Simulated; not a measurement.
Reactions of C2H9FSi2, SMILES `CC([SiH3])[SiH2]F`.

Gas-phase electronic energies from the program, PBE0-D4/def2-TZVP geometries. CBS: MP2 limit from def2 TZ/QZ plus the TZ coupled-cluster correction, frozen cores. This one scheme is used for every species, atoms too. Open shells (•) are unrestricted, without spin–orbit coupling. Spin–orbit coupling would lower the free atoms: a little for C, F, Si. Elements past krypton have def2 core potentials. Bonds to As, I are less sure, by a few kJ/mol each and by 10 to 20 or more in all where they break to atoms, as the def2 sets lack core-valence functions. Scalar relativity is left out up to krypton. One conformer a species, not always the lowest.

Task: Order these by ΔE at CCSD(T)/CBS, lowest first. (Estimate.)
A. `CC([SiH3])[SiH2]F` → `CC(F)[SiH2][SiH3]`
B. `CC([SiH3])[SiH2]F` + HI → `F[SiH2]I` + `CC[SiH3]`
C. `CC([SiH3])[SiH2]F` + H₂ → `CC[SiH2]F` + SiH₄
D. `CC([SiH3])[SiH2]F` → `CC(F)[SiH3]` + `[SiH2]`
E. `CC([SiH3])[SiH2]F` → `C[SiH]([SiH3])CF`
F. `CC([SiH3])[SiH2]F` → 2 C• + F• + 9 H• + 2 Si•
G. `CC([SiH3])[SiH2]F` + `N1[SiH2][AsH]1` → `C[As]1N[SiH2]1` + `F[SiH2]C[SiH3]`
H. `CC([SiH3])[SiH2]F` + H–F → `CC(F)[SiH3]` + `F[SiH3]`

Result: B (-79.3 kJ/mol), G (-30.0 kJ/mol), C (-20.1 kJ/mol), H (+106.4 kJ/mol), E (+200.6 kJ/mol), A (+229.1 kJ/mol), D (+467.7 kJ/mol), F (+4986.8 kJ/mol).

Largest T1 diagnostic: 0.014, for `[SiH2]`.

Wall times of runs on species here (2 to 14 atoms): PBE0-D4/def2-TZVP vibrational analysis (12 runs), 0.15 s to 3.2 min each on 2 to 4 threads, plus one NVIDIA H100 GPU for one of the runs; PBE0-D4/def2-TZVP relaxation (16 runs), 0.15 to 42 s each on 2 to 4 threads, plus one NVIDIA H100 GPU for one of the runs. They ran on various AMD EPYC and Arm Neoverse processors (where recorded). Some hosts and some GPUs were shared, and the program was a development build.
